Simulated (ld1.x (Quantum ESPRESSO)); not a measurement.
# PBE ultrasoft dataset for Te (Z = 52), scalar-relativistic all-electron reference.

Te, ultrasoft, made with ld1.x (Quantum ESPRESSO) 7.5 (PBE, scalar-relativistic). Core [Kr], reference 4d10 5s2 5p2 (charge +2). Waves: 5s (bound): rcut 1.35, rcutus 1.60 bohr; 5s channel at -2.1 Ry: rcut 1.35, rcutus 1.60 bohr; 5p (bound): rcut 1.25, rcutus 1.65 bohr; 5p channel at -1 Ry: rcut 1.25, rcutus 1.65 bohr; 4d (bound): rcut 1.20, rcutus 1.60 bohr; 4d channel at 0.5 Ry: rcut 1.20, rcutus 1.60 bohr. Local part: all-electron potential smoothed inside 1.25 bohr (lloc = -1). Core correction: none. Augmentation charge: PSQ, radius 1.30 bohr.

Does the generator finish with these settings?

No. ld1.x (Quantum ESPRESSO) 7.5 stopped with "chargeps: negative rho": the pseudo-density turned negative during the self-consistent test, most likely because a state had been found with a wrong node count and its wave set to zero before. Before that it printed "Warning: n=1, l=0 expected 0 nodes, found 1".

Run time: the run behind this lasted 0.69 s of wall time on one thread (processor not recorded).
